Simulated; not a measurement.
`BC1=C(C)S1` + `N[SiH2]CO` → `BN[SiH2]CO` + `CC1=CS1`  (ligand exchange at a B–C bond)

Isolated molecules relaxed with PBE0-D4/def2-TZVP; ΔE leaves out vibrations. CCSD(T)/CBS adds triple-zeta CCSD(T) − MP2 to the extrapolated MP2 energy (def2 sets, frozen cores). DFT in def2-TZVPP. One conformer a species, not always the lowest.

```csv
level,ΔE (kJ/mol),difference from CCSD(T)/CBS
r2SCAN-D4,-36.1,26.3
PBE0-D4,-47.2,15.2
ωB97X-V,-65.0,-2.6
ωB97M-V,-62.5,-0.1
PBE0,-47.8,14.6
MP2/def2-TZVPP,-61.1,1.3
SCS-MP2/def2-TZVPP,-67.3,-4.9
MP2/def2-QZVPP,-61.5,0.9
HF/CBS(def2),-75.5,-13.1
CCSD/CBS(def2),-68.8,-6.4
CCSD(T)/CBS,-62.4,0
```

Largest T1 diagnostic among the species: 0.018.

In def2-TZVPP, CCSD(T) changes the Hartree–Fock value by +12.3 kJ/mol (the triples alone add +6.4 kJ/mol) and MP2 changes it by +13.5 kJ/mol. From PBE to PBE0 (25 % exact exchange), in def2-TZVPP and without D4, ΔE moves by −13.5 kJ/mol.

CCSD(T)/CBS has its own doubt, a few kJ/mol and more with outer-core shells, so smaller differences from it don't rank the levels.

Wall times of runs on species here (8 to 13 atoms): PBE0-D4/def2-TZVPP single point (4 runs), 2.1 to 5.5 s each; CCSD(T)/def2-TZVPP single point (4 runs), 43 s to 12 min each. They ran on 2 to 4 threads of various AMD EPYC and Arm Neoverse processors. The hosts were shared with other jobs. The program was a development build.
